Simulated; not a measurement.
H₃BCl₃N, singlet, at a GFN2-xTB geometry, with bond 3-1 at 2.4 times its length; SC-NEVPT2/6-31G, CASSCF(4,4).

Input for the program:
Input:
```yaml
crystal:
  periodic: [false, false, false]
  atoms:
    - {symbol: B, position_ang: [0.05422878, -0.03745996, -0.05260940]}
    - {symbol: Cl, position_ang: [0.34358670, 1.74496761, -0.29648197]}
    - {symbol: Cl, position_ang: [1.19336447, -1.50034122, 3.90807083]}
    - {symbol: Cl, position_ang: [-1.58472182, -0.60595688, -0.61019534]}
    - {symbol: N, position_ang: [1.11844881, -0.77259810, -1.08504962]}
    - {symbol: H, position_ang: [1.01877477, -1.78634532, -1.00847397]}
    - {symbol: H, position_ang: [2.07188304, -0.50243354, -0.83714550]}
    - {symbol: H, position_ang: [0.91758663, -0.48002202, -2.04293050]}
basis:
  gaussian:
    orbitals: 6-31G
magnetization: {spin_polarized: false}
correlation: {method: sc_nevpt2, electrons: all, active_space: {window: {electrons: 4, orbitals: 4}}}
```

Write the output that the program gives for this input, abridged.


```
Functional definition: HF
774 factors; integrals over basis functions are off by at most 2.2e-4 eV
mean field evaluation 1: about -39702.8382 eV, gradient 3.2e1 eV
mean field evaluation 2: about -39702.8385 eV, gradient 3.2e1 eV
mean field evaluation 4: about -39706.4964 eV, gradient 9.3e0 eV
mean field evaluation 8: about -39706.8206 eV, gradient 2.4e-1 eV
mean field -39706.82216114 eV, -1459.1988001713 hartree, gradient 2.8e-6 eV, S^2 0.000000; 0 other end points of the search recorded, 0 dependent functions left out; unrestricted orbitals would lower it
reference -39706.82216114 eV, -1459.1988001713 hartree; 33, 33 occupied and 30, 30 virtual orbitals, 774 factors
state -39708.98649455 eV, -1459.2783379571 hartree
state -39708.98649455 eV, -1459.2783379571 hartree; corrected -39716.17308450 eV, -1459.5424402665 hartree
Total energy: -39716.17308450 eV, -1459.5424402665 hartree
```
